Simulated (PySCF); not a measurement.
These 2 structures share the formula C4F6. Level of theory: PySCF 2.14.0, PBE0-D3(BJ)/def2-SVP geometry optimisation, gas phase. Energies are electronic, without zero-point or thermal terms, for one conformer each. No frequencies were run at this level. Point groups hold within 0.08 Å.

**Question.** Order them by energy at this level, lowest first, and give relative energies in kcal/mol.
A. `[F:1][C:2]([F:3])=[C:4]([F:5])[C:6]([F:7])=[C:8]([F:9])[F:10]` with C2–C4–C6–F7 1°
B. `FC(F)(F)C#CC(F)(F)F` (CF3C≡CCF3)

**Answer.** B (0.0), A (16.7).

As drawn, the lower has a C≡C bond, which the higher lacks; the higher has a C=C bond outside aromatic rings, which the lower lacks.

```
              SMILES      E (Eh)  E rel (kcal/mol)  dipole (D)  point group       A, B, C (MHz)
 FC(F)(F)C#CC(F)(F)F  -750.11004               0.0        0.01            –  2866, 538.5, 538.5
FC(F)=C(F)C(F)=C(F)F  -750.08335              16.7        0.01          C2h  2484, 840.5, 628.0
```

**Question.** How do the relative energies change in single points at PBE0/pcSseg-1 (no added dispersion term) on the same geometries?

**Answer.** 
| SMILES | PBE0-D3(BJ)/def2-SVP (kcal/mol) | PBE0/pcSseg-1 (kcal/mol) | shift |
| --- | --- | --- | --- |
| FC(F)(F)C#CC(F)(F)F | 0.0 | 0.0 | 0.0 |
| FC(F)=C(F)C(F)=C(F)F | 16.7 | 18.5 | +1.8 |

Each column counts from its own lowest isomer. The order is unchanged; the largest shift is 1.8 kcal/mol.

Wall times with 10 atoms in the input: PBE0/pcSseg-1 NMR shielding (2 runs), 17 to 20 s each; PBE0-D3(BJ)/def2-SVP geometry optimisation (2 runs), 69 to 92 s each. They ran on one thread (processor not recorded). Each time covers all that its run computed.
